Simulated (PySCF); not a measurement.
C₆H₇NO₃.
SMILES with atom numbers: `[CH3:1][C:2](=[O:3])[O:4][C@@:5]1([C:6]#[N:7])[O:8][C@H:9]1[CH3:10]`

NICS is the negative of the GIAO shielding at a point without a nucleus: at the ring centre (0) and 1 Å above and below it (1); zz is the component along the ring normal. Level: GIAO PBE0/pcSseg-1 (PySCF, non-relativistic, gas phase) on the PBE0-D3(BJ)/def2-SVP geometry, one conformer.

Ring bond lengths (Å), with Mayer bond orders in brackets: C5–O8 1.378 (0.98), O8–C9 1.429 (0.89), C9–C5 1.470 (0.93).

What do the NICS probes read (ppm)?

```tsv
ring	type	NICS(0)	NICS(1), two faces	NICS(1)zz, two faces	rms pucker (Å)	centre to ring atoms, mean (Å)
C5–O8–C9	3-membered ring with O; formal bonds all single	-45.1	-6.7 / -6.5	-20.8 / -15.8	0.00	0.82
```

What do they say, and how far can they be read as aromaticity?

- C5–O8–C9: mean NICS(1)zz -18.3 ppm, shielded. C5, C9 have four or more neighbours, and the NICS criterion for π rings isn't applied. The two faces differ by 5.0 ppm, so no symmetry operation interchanges them. NICS(0) lies 38 ppm below the mean NICS(1).

At the first NICS(1) probe listed for ring C5–O8–C9, 1 Å off the ring, how large is the induced field along the normal in 9.4 T applied along it?

NICSzz × B0 = -20.8 ppm × 9.4 T = -196 μT, against the applied field.

What are the shieldings of the ring atoms and their hydrogens in the same run (means over atoms taken as equivalent)?

```tsv
atoms	environment	σ isotropic (ppm)
C5	sp3 carbon bearing two oxygens	114.2
O8	epoxide oxygen	246.9
C9	sp3 carbon bound to oxygen	124.0
H on C9	methine hydrogen	28.21
```

Time: 56 s of wall time. Hardware: an Arm Neoverse N1 with one thread, on a shared host. This is the whole shielding run at PBE0/pcSseg-1, SCF included.

The values belong to the conformer `[CH3:1][C:2](=[O:3])[O:4][C@@:5]1([C:6]#[N:7])[O:8][C@H:9]1[CH3:10]`: C1–C2–O4–C5 -177°, C2–O4–C5–C6 78°.
